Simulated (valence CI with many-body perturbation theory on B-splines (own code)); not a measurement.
# Pa⁸⁶⁺: key properties

Level of theory: configuration interaction combined with many-body perturbation theory (CI+MBPT): three valence electrons over a frozen Dirac-Fock core [He], radial functions for each j: 11 s, 11 p, 9 d, 7 f, 5 g, 2 h, 1 i, with the one-electron correlation potential Σ1 (screened to all orders), the two-electron term Σ2, the three-electron term Σ3, Breit, model QED; selected single and double excitations, second order for the rest (own B-spline code, finite nucleus).

No measured spectrum was set against this ion. As an estimate, large intervals hold to a few tenths of a per cent, small ones and those within an open d or f shell to about a per cent.

Levels are named by their leading jj configuration (3d3/2^4 stands for four electrons in 3d with j = 3/2), which in mixed levels can hold well under half, so a name can repeat and another be missing.

Rates and lifetimes use the calculated energies. Strong lines usually hold to 10 to 20 %, long lifetimes can be off by a factor of two.

Task: What is the ground level?

Result: (2s^2 2p1/2) J=1/2, composition 100 % 2s2 2p 2P°, g = 0.583.

Task: What are the static dipole polarisabilities of the lowest levels?

Result: (2s^2 2p1/2) J=1/2 5.07e-05 bohr³, of which the core gives 7.70e-08.

Task: Name the longest-lived excited levels whose lifetime is computed, and their main decay.

Result: (2s 2p1/2 2p3/2) J=5/2 at 4199 eV lives 52.8 ps, mostly by E1 to (2s^2 2p3/2) J=3/2; (2s 2p1/2^2) J=1/2 at 397 eV lives 21.6 ps, mostly by E1 to (2s^2 2p1/2) J=1/2.

Task: Among levels below 23894 eV, which E1 lines absorb most strongly from the ground level?

Result: to (2s^2 3d3/2) J=3/2 at 0.06562 nm, f = 0.500; to (2s 2p1/2 2p3/2) J=3/2 at 0.2882 nm, f = 0.257; to (2s 2p1/2 3p1/2) J=3/2 at 0.06904 nm, f = 0.188.

Task: What is the ionisation energy?

Result: 30788 eV; NIST lists 30800 ± 240 eV (theoretical).

Cost: the run behind this took 5.2 min of wall time on one thread of AMD EPYC 7R43 (Zen 3). The host was shared, so the time is rough.
